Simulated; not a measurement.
All-electron atom: Rb in [Ar] 3d10 4s2 4p5 5s1 4d1 (not the ground configuration).

Calculated with a radial shooting solver on a logarithmic mesh with Libxc functionals: scalar-relativistic Kohn-Sham, RPBE, spin-polarised, spherical densities, finite nucleus; open shells are filled with parallel spins first (spin-orbit coupling, left out, can overturn this in heavy ions); Fermi nuclear charge, rms radius 4.2036 fm.

Energy parts (eV):
| part | energy |
|---|---|
| total | -81111.783 |
| kinetic | 83071.377 |
| electron-nucleus | -195302.291 |
| Hartree | 33860.043 |
| exchange-correlation | -2740.911 |

Orbitals (lengths in bohr, moments of r in powers of bohr; r(90%) holds 90 % of the orbital's charge):
orbital	occ.	eigenvalue (eV)	<r^4>	r(90%)
1s up	1	-15040.33	0.00001234	0.0721
1s down	1	-15040.23	0.00001234	0.0721
2s up	1	-2013.747	0.002399	0.275
2s down	1	-2013.668	0.002399	0.275
2p up	3	-1785.474	0.001732	0.253
2p down	3	-1785.363	0.001732	0.253
3s up	1	-303.3734	0.1409	0.758
3s down	1	-303.2462	0.1407	0.757
3p up	3	-230.1496	0.1651	0.789
3p down	3	-230.0059	0.1647	0.788
3d up	5	-109.1607	0.2371	0.855
3d down	5	-108.9819	0.2348	0.853
4s up	1	-36.4049	8.547	2.11
4s down	1	-35.1260	8.491	2.10
4p up	3	-20.0537	17.41	2.51
4p down	2	-18.7053	17.56	2.52
4d up	1	-1.2106	1110	6.94
5s up	1	-3.4496	873.8	6.69
5p up	0	-1.3748	3615	9.66

The highest occupied level is 4d up at -1.211 eV. The configuration is held as typed, so some empty levels lie below it. Spin moment in Bohr magnetons: 3. The density falls to 0.001 e/bohr^3 at r = 5.12 bohr.

Run time: the run behind this took 0.21 s (wall time) on one thread (processor not recorded).
